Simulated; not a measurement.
Reactions of `[F][Al]([Br])[Br]`.

Gas-phase electronic energies from the program, PBE0-D4/def2-TZVP geometries. CCSD(T)/CBS is the MP2 limit (def2-TZVPP, def2-QZVPP) plus CCSD(T) − MP2 in def2-TZVPP, frozen cores. Elements past krypton have def2 core potentials. For Br, I, In, Sn outer-core shells are correlated without core-valence functions, which leaves a few kJ/mol of doubt a bond. Scalar relativity is left out up to krypton. One conformer a species, not always the lowest.

(1) Order these by ΔE at CCSD(T)/CBS, lowest first. (Best estimate.)
A. `[F][Al]([Br])[Br]` + `COc1cccc(C(=O)O)c1` → `C[O][Al]([F])[Br]` + `O=C(O)c1cccc(Br)c1`
B. `[F][Al]([Br])[Br]` + `N[SiH2][SiH](O)F` → `[NH2][Al]([F])[Br]` + `O[SiH](F)[SiH2]Br`
C. `[F][Al]([Br])[Br]` + `C[NH][In]([Cl])[Cl]` → `C[NH][Al]([F])[Br]` + `[Cl][In]([Cl])[Br]`
D. `[F][Al]([Br])[Br]` + `NC(=O)[SiH2]Cl` → `[Br][AlH][Br]` + `NC(=O)[SiH](F)Cl`
E. `[F][Al]([Br])[Br]` + `CC(I)CI` → `[CH3][Al]([Br])[Br]` + `FC(I)CI`
F. `[F][Al]([Br])[Br]` + `FBr` → `[F][Al]([F])[Br]` + Br₂
G. `[F][Al]([Br])[Br]` + `[Br][SnH2][Br]` → `[F][AlH][Br]` + `[Br][SnH]([Br])[Br]`

Largest T1 diagnostic: 0.015, for `NC(=O)[SiH2]Cl`.

Answers

(1) F (-41.5 kcal/mol), C (-11.9 kcal/mol), B (+0.7 kcal/mol), A (+6.8 kcal/mol), D (+9.8 kcal/mol), G (+11.8 kcal/mol), E (+54.5 kcal/mol).

Wall times of runs on species here: PBE0-D4/def2-TZVP vibrational analysis (18 runs), 4.8 s to 5.2 min each. They ran on 2 to 5 threads of various AMD EPYC, Arm Neoverse and Intel Xeon processors (where recorded), plus one NVIDIA H100 GPU for 2 of the runs. Some shared hosts and GPUs; development build.
